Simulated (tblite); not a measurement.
Q: What does the GFN2-xTB structure of `C=C[Si@H](F)N[SiH2]CF` look like in three dimensions?

A: 
```
atom  x, y, z in Å
C1     3.545   -0.845   -0.137
C2     2.435   -0.248   -0.546
Si3    1.231    0.627    0.597
F4     1.459    0.118    2.111
N5    -0.386    0.201    0.168
Si6   -1.785    0.169    1.180
C7    -3.267    0.111   -0.034
F8    -3.053   -0.848   -1.010
H9     3.818   -0.868    0.905
H10    4.223   -1.340   -0.815
H11    2.211   -0.252   -1.605
H12    1.403    2.070    0.702
H13   -0.516   -0.174   -0.759
H14   -1.875    1.412    1.945
H15   -1.826   -1.015    2.042
H16   -3.422    1.052   -0.567
H17   -4.200   -0.160    0.462
```

Orientation and origin are arbitrary. Atoms count from 1 in this order. N5 (nitrogen bridging silicon atoms) is planar (angles 128.1°, 116.2° and 115.3°, sum 359.6°, 0.05 Å off the plane of its three neighbours). The 2 C–Si bonds span 1.876 Å (C2–Si3, drawn single) to 1.917 Å (Si6–C7, drawn single), a spread of 0.041 Å. Of the pairs four or more bonds apart, F8···H13 is among the closest relative to their van der Waals radii: 2.64 Å, 99 % of the sum of Bondi's values. Si6 (SiH2 silicon) is distorted tetrahedral (angles from 104.8° to 112.5°).

Bonds between heavy atoms (Å): C1=C2 1.325, C2–Si3 1.876, Si3–F4 1.614, Si3–N5 1.727, N5–Si6 1.726, Si6–C7 1.917, C7–F8 1.384.

The geometry is computed with GFN2-xTB (gas phase).

Point group: C1 (no symmetry element, even within 0.4 Å). Its lowest GFN2-xTB frequency is 15 cm⁻¹, too small to tell a flat minimum from a shallow saddle. One conformer, not necessarily the lowest (C1–C2–Si3–F4 -19°, C2–Si3–N5–Si6 153°, Si3–N5–Si6–C7 164°, N5–Si6–C7–F8 47°). 3 starts were optimised and ended at 0.00, 0.22 and 1.40 kcal/mol (GFN2-xTB); the lowest of these is shown.

Wall-clock times with 17 atoms in the input: GFN2-xTB harmonic vibrations run, 1.2 s; GFN2-xTB geometry optimisation, 3.6 s. They ran on one thread of Arm Neoverse N1. The times give a sense of scale, and aren't a controlled comparison. The hosts were shared with other jobs, which can slow a run.
